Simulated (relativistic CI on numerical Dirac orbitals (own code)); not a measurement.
**Electric-dipole lines of Cn⁵²⁺**

Computed by Dirac-Coulomb-Breit CI, KLI orbitals optimised for each configuration, model QED (radiative potential, 1s self-energy scaled to tabulated hydrogen-like ionisation energies up to Z = 110 and extrapolated), unscaled Slater integrals (own radial code, finite nucleus).

Configuration list (outside the closed core [Kr]): 4d¹⁰4f¹⁴, 4d¹⁰4f¹³5s, 4d¹⁰4f¹²5s², 4d¹⁰4f¹³5p, 4d¹⁰4f¹²5s5p, 4d⁹4f¹⁴5s, 4d¹⁰4f¹³5d, 4d⁹4f¹³5s², 4d¹⁰4f¹²5s5d, 4d¹⁰4f¹²5p², 4d¹⁰4f¹³5f, 4d⁹4f¹³5s5p, 4d⁹4f¹⁴5p, 4d¹⁰4f¹²5p5d, 4d¹⁰4f¹³6s, 4d⁸4f¹⁴5s². Levels of other configurations are missing.

```csv
λ vac (Å),Lower,Upper,A (s⁻¹),E lower (Ry),E upper (Ry)
23.384,4d¹⁰4f¹³5s ¹F°3 [3],4d⁹4f¹⁴5s ¹D2 [41],5.72e+12,29.8432,68.8136
23.417,4d¹⁰4f¹³5p ³G4 [7],4d⁹4f¹⁴5p ³F°3 [95],5.54e+12,38.2012,77.1164
23.433,4d¹⁰4f¹³5s ³F°4 [2],4d⁹4f¹⁴5s ³D3 [37],5.21e+12,29.7470,68.6352
27.028,4d¹⁰4f¹³5p ³G4 [7],4d¹⁰4f¹³5d ³G°4 [65],3.29e+12,38.2012,71.9169
27.214,4d¹⁰4f¹³5p ³G3 [8],4d¹⁰4f¹³5d ³H°4 [80],5.41e+12,40.9255,74.4106
27.265,4d¹⁰4f¹³5p ³G4 [7],4d¹⁰4f¹³5d ³H°5 [62],5.53e+12,38.2012,71.6237
30.402,4d¹⁰4f¹²5s² ³H5 [22],4d¹⁰4f¹²5s5p ³H°5 [190],4.58e+12,63.0961,93.0699
30.406,4d¹⁰4f¹²5s² ³H6 [14],4d¹⁰4f¹²5s5p ³H°6 [140],5.20e+12,60.3851,90.3548
30.457,4d¹⁰4f¹²5s² ³F4 [15],4d¹⁰4f¹²5s5p ³G°5 [143],4.67e+12,60.5402,90.4599
30.534,4d¹⁰4f¹²5s² ³F4 [15],4d¹⁰4f¹²5s5p ³F°4 [142],4.11e+12,60.5402,90.3848
30.544,4d¹⁰4f¹²5s² ¹G4 [23],4d¹⁰4f¹²5s5p ³G°5 [192],4.79e+12,63.2999,93.1347
30.573,4d¹⁰4f¹²5s² ³H5 [22],4d¹⁰4f¹²5s5p ³I°6 [184],5.27e+12,63.0961,92.9025
30.595,4d¹⁰4f¹²5s² ³H6 [14],4d¹⁰4f¹²5s5p ³I°7 [136],5.31e+12,60.3851,90.1696
30.731,4d¹⁰4f¹²5s² ³H6 [14],4d¹⁰4f¹²5s5p ³G°5 [133],3.64e+12,60.3851,90.0378
30.777,4d¹⁰4f¹³5s ³F°4 [2],4d¹⁰4f¹³5p ³F4 [13],2.32e+12,29.7470,59.3562
31.068,4d¹⁰4f¹³5s ¹F°3 [3],4d¹⁰4f¹³5p ¹F3 [12],2.87e+12,29.8432,59.1746
31.127,4d¹⁰4f¹³5s ³F°4 [2],4d¹⁰4f¹³5p ³G5 [11],3.82e+12,29.7470,59.0226
31.132,4d¹⁰4f¹³5s ³F°3 [5],4d¹⁰4f¹³5p ³G4 [18],3.81e+12,32.6071,61.8783
31.238,4d¹⁰4f¹³5s ¹F°3 [3],4d¹⁰4f¹³5p ¹D2 [10],3.36e+12,29.8432,59.0146
56.524,4d¹⁰4f¹³5p ³G5 [11],4d¹⁰4f¹³5d ³H°6 [87],1.02e+12,59.0226,75.1443
```

Terms are leading LS components. Brackets give the number of a level in order of energy, since labels repeat. The list gives strong lines, with weight on those to low levels, without lines whose two gauges differ by over a factor of 2.5, among the lowest 200 of 1500 levels, so that lines to higher ones, which can be the strongest, are missing. Levels whose partners in the same complex of configurations lie outside the list can be far off, and so can their lines. Rates are taken at the computed energies, electric ones in the length gauge.

At this charge energies of transitions that change n are usually good to better than 1 %, and those within a shell (Δn = 0) to a few per cent.

LS names give the leading component of a level, which can be under half, so a name can repeat, a term be missing and a line seem to break the LS rules.

Time and hardware: the calculation behind this took 1.4 s (wall time) on one thread (processor not recorded).
